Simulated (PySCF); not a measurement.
Two species compared at the same levels of theory.

First species: C2H3FO.
SMILES: `F[C@H]1CO1`

Second species: C2H8GaN.
SMILES: `C[N](C)[GaH2]`

Levels: wB97X-D/def2-SVPD for dipole moment, HOMO energy, LUMO energy, HOMO–LUMO gap, static isotropic polarisability and electronic spatial extent ⟨r²⟩ about the centre of nuclear charge; TDDFT wB97X-D/def2-SVPD for lowest singlet excitation; TDA wB97X-D/def2-SVPD for lowest triplet excitation (Tamm–Dancoff); ΔSCF wB97X-D/def2-SVPD for vertical ionisation energy; PBE0-D3(BJ)/def2-SVP for rotational constant A and rotational constant C. Geometries: PBE0-D3(BJ)/def2-SVP. All species are isolated and taken at one optimised geometry, non-relativistic unless stated; the electronic structure was computed with PySCF and density fitting.

**Question.** Which of the two has the higher vertical ionisation energy, and by how much?

**Answer.** The first: 11.49 eV against 8.27 eV, a difference of 3.22 eV.

**Question.** Which has the higher static isotropic polarisability?

**Answer.** The second: 66.6 au against 28.2 au, a difference of 38.4 au.

**Question.** Which of the two has the higher rotational constant C, and by how much?

**Answer.** The first: 6.479 GHz against 2.272 GHz, a difference of 4.207 GHz.

**Question.** Which has the higher ⟨r²⟩?

**Answer.** The second: 566 bohr² against 218 bohr², a difference of 348 bohr².

**Question.** Which has the higher dipole moment?

**Answer.** The first: 2.28 D against 0.67 D, a difference of 1.61 D.

**Question.** Which has the higher HOMO energy?

**Answer.** The second: -8.19 eV against -10.75 eV, a difference of 2.56 eV.

**Question.** Which has the higher rotational constant A?

**Answer.** The first: 20.740 GHz against 8.832 GHz, a difference of 11.908 GHz.

**Question.** Which has the higher T1 energy?

**Answer.** The first: 8.20 eV against 4.00 eV, a difference of 4.20 eV.

On the first: The polarisability is 4.18 Å³ as a volume (1 au = 0.148185 Å³), or 0.88 au for each of the 32 electrons. The ΔSCF ionisation energy exceeds −ε(HOMO) by 0.74 eV with wB97X-D.

On the second: A dipole of 0.67 D is allowed in C2v, and pure rotational transitions are dipole-allowed. No computed singlet falls in the visible range (750 to 380 nm, 1.65 to 3.26 eV); S1 lies 1.74 eV above its blue end. The calculation is non-relativistic and has no spin–orbit coupling, an omission that weighs most on gallium.

Wall times with 7 to 12 atoms in the input: PBE0-D3(BJ)/def2-SVP geometry optimisation (2 runs), 6 to 72 s each; TDDFT wB97X-D/def2-SVPD (2 runs), 18 s to 2.3 min each. They ran on one thread (processor not recorded). The times give a sense of scale, and aren't a controlled comparison.
